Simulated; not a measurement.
Species: Es+. Configuration: [Xe] 4f14 5d10 5f11.5 6s1.5 6p6 7s1 (fractional occupations, a model configuration).

Calculated with a radial shooting solver on a logarithmic mesh with Libxc functionals: Dirac Kohn-Sham, HCTH/407, spin-unpolarised, spherical densities, finite nucleus; open shells are shared between the two j in proportion to 2j + 1; Fermi nuclear charge, rms radius 5.85 fm (estimated from 0.836 A^(1/3) + 0.57 fm).

Energy parts (hartree):
| part | energy |
|---|---|
| total | -33984.9789 |
| kinetic | 43418.1842 |
| electron-nucleus | -89376.1940 |
| Hartree | 12540.0241 |
| exchange-correlation | -566.9932 |

Orbitals (lengths in bohr, moments of r in powers of bohr; r(max) is where P^2 peaks):
orbital     occ.  eigenvalue (hartree)      <r>       <r^4>   <1/r>    r(max)
1s1/2          2             -5092.019  0.01221   1.316e-07   140.5  0.007071
2s1/2          2             -979.3562  0.05032  0.00001714   36.17   0.04327
2p1/2          2             -948.4717  0.04025   9.521e-06   36.23   0.03013
2p3/2          4             -744.6023  0.05147  0.00002058   24.83   0.04002
3s1/2          2             -253.1623   0.1315   0.0006079   13.04    0.1226
3p1/2          2             -238.6895   0.1228   0.0005062   12.98    0.1129
3p3/2          4             -190.7949   0.1429   0.0008854   9.943    0.1323
3d3/2          4             -167.8795   0.1226   0.0005487   9.851    0.1011
3d5/2          6             -158.5883   0.1284   0.0006405   9.289    0.1061
4s1/2          2             -67.33725   0.2838     0.01188   5.602    0.2719
4p1/2          2             -60.59217   0.2807     0.01182   5.499    0.2669
4p3/2          4             -47.63037   0.3191     0.01942   4.458    0.3038
4d3/2          4             -36.92721   0.3129     0.01947   4.288    0.2904
4d5/2          6             -34.60835   0.3240     0.02221   4.089    0.3006
4f5/2          6             -20.48086   0.3070     0.02089   3.850    0.2511
4f7/2          8             -19.83977   0.3123     0.02223   3.776    0.2555
5s1/2          2             -15.56778   0.5782      0.1956   2.540    0.5540
5p1/2          2             -12.78844   0.5958      0.2261   2.430    0.5654
5p3/2          4              -9.45718   0.6770      0.3774   2.031    0.6392
5d3/2          4              -5.37611   0.7418      0.5879   1.812    0.6776
5d5/2          6              -4.88167   0.7698      0.6841   1.732    0.7008
5f5/2    4.92857              -0.46309    1.126       5.820   1.198    0.8379
5f7/2    6.57143              -0.39674    1.172       7.338   1.157    0.8559
6s1/2        1.5              -2.38108    1.280       4.857   1.053     1.166
6p1/2          2              -1.55905    1.426       7.919  0.9324     1.263
6p3/2          4              -1.04916    1.703       16.54  0.7572     1.482
6d3/2          0              -0.25082    2.933       207.3  0.4435     2.117
6d5/2          0              -0.22829    3.174       279.2  0.4082     2.271
7s1/2          1              -0.34711    3.609       328.0  0.3475     3.085
7p1/2          0              -0.22511    4.541       794.9  0.2702     3.923
7p3/2          0              -0.18952    5.178        1271  0.2340     4.738

The highest occupied level is 7s1/2 at -9.445 eV. The density falls to 0.001 e/bohr^3 at r = 4.40 bohr. The electron density at the nucleus is 1.119e+07 e/bohr^3.

Time and hardware: the calculation behind this took 0.31 s of wall time on one thread (processor not recorded).
